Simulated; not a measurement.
The numbers below are computed, except where a source is named.
These are the eigenvalues of the occupied orbitals of an atom or ion with whole-number occupations (hartree). Level of theory: scalar-relativistic Kohn-Sham, r2SCAN, spin-polarised, spherical densities, finite nucleus; meta-GGA in the generalised Kohn-Sham scheme; Fermi nuclear charge, rms radius of each element as measured or else 0.836 A^(1/3) + 0.57 fm (a radial shooting solver on a logarithmic mesh with Libxc functionals).

| orbital | eigenvalue |
|---|---|
| 1s up | -5656.624 |
| 1s down | -5656.624 |
| 2s up | -1108.797 |
| 2s down | -1108.797 |
| 2p up | -878.2309 |
| 2p down | -878.2307 |
| 3s up | -290.7531 |
| 3s down | -290.7530 |
| 3p up | -228.1679 |
| 3p down | -228.1678 |
| 3d up | -183.0538 |
| 3d down | -183.0536 |
| 4s up | -79.51298 |
| 4s down | -79.51245 |
| 4p up | -59.12641 |
| 4p down | -59.12579 |
| 4d up | -41.84490 |
| 4d down | -41.84423 |
| 4f up | -24.73712 |
| 4f down | -24.73661 |
| 5s up | -19.09511 |
| 5s down | -19.09470 |
| 5p up | -12.54534 |
| 5p down | -12.54501 |
| 5d up | -6.53166 |
| 5d down | -6.53081 |
| 6s up | -3.25924 |
| 6s down | -3.25917 |
| 6p up | -1.73253 |
| 6p down | -1.72917 |
| 5f up | -1.04966 |
| 5f down | -1.04704 |
| 7s up | -0.68800 |

Which element is it, and in what charge state? The configuration may be excited. Open shells, if any, are filled with parallel spins first.

Answer. Z = 103, lawrencium, charge +2: Lr2+ in [Rn] 5f14 7s1. The list shows which subshells hold electrons but not how many an open one holds; the 1s level, -5656.6 hartree, gives Z - s = 106.4 by -(Z - s)^2/2, which with screening and relativity narrows Z to a few neighbours, and the depths of the outer levels then fix element, charge and occupations together.

The calculation behind this took 0.27 s of wall time on one thread (processor not recorded).
